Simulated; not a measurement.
Geometry (Å), basis def2-TZVPD:
```xyz
4

W      0.03710     0.05297     0.04995
O      1.51758    -0.55096    -0.55742
O     -0.51686    -0.91891     1.34379
F     -1.19458     0.87106    -1.10971
```

Output of a run of the program:

```
WARN dft: RAYON_NUM_THREADS=1 ignored (pool sized by the plan → 1); use --threads N
Functional definition: wB97X-V
integrals: 0.10 GiB planned
951 factors; their error is unknown
integrals: 0.14 GiB planned
236 factors; integrals over basis functions are off by at most 1.8e-5 eV
mean field: 1.18 GiB planned
mean field evaluation 1: about -8622.5792 eV, gradient 6.8e1 eV
mean field evaluation 2: about -8504.0003 eV, gradient 1.9e2 eV
mean field evaluation 4: about -8639.0293 eV, gradient 1.1e1 eV
mean field evaluation 8: about -8639.3772 eV, gradient 2.2e-1 eV
mean field evaluation 16: about -8639.4024 eV, gradient 1.4e-3 eV
mean field -8639.40238216 eV, -317.4921815473 hartree, gradient 4.7e-5 eV, S^2 0.754691; 0 other end points of the search recorded, 0 dependent functions left out
the calculation of the forces begins
reference -8639.40237987 eV, -317.4921814629 hartree; 20, 19 occupied and 143, 144 virtual orbitals, 951 factors
Total energy: -8639.40237987 eV, -317.4921814629 hartree
Atom 0 at     0.037101     0.052965     0.049952 Å, force     0.294876    -0.742124     0.171913 eV/Å
Atom 1 at     1.517582    -0.550958    -0.557418 Å, force    -0.702662     0.333182     0.272533 eV/Å
Atom 2 at    -0.516863    -0.918910     1.343793 Å, force     0.238657     0.503430    -0.607140 eV/Å
Atom 3 at    -1.194580     0.871058    -1.109714 Å, force     0.169129    -0.094487     0.162694 eV/Å
Dipole moment:    -0.109081     0.475222    -0.024753 e Å
```

Task: Write an input that produces this run.

Result: Several could match; the one computed here: 
Input:
```yaml
crystal:
  periodic: [false, false, false]
  atoms:
    - {symbol: W, position_ang: [0.03710101, 0.05296509, 0.04995165]}
    - {symbol: O, position_ang: [1.51758210, -0.55095755, -0.55741779]}
    - {symbol: O, position_ang: [-0.51686346, -0.91891025, 1.34379327]}
    - {symbol: F, position_ang: [-1.19458044, 0.87105840, -1.10971402]}
basis:
  gaussian:
    orbitals: def2-TZVPD
hamiltonian:
  xc: {name: wB97X-V}
magnetization: {spin_polarized: true, initial_magnetization: 1}
output: {forces: true}
```
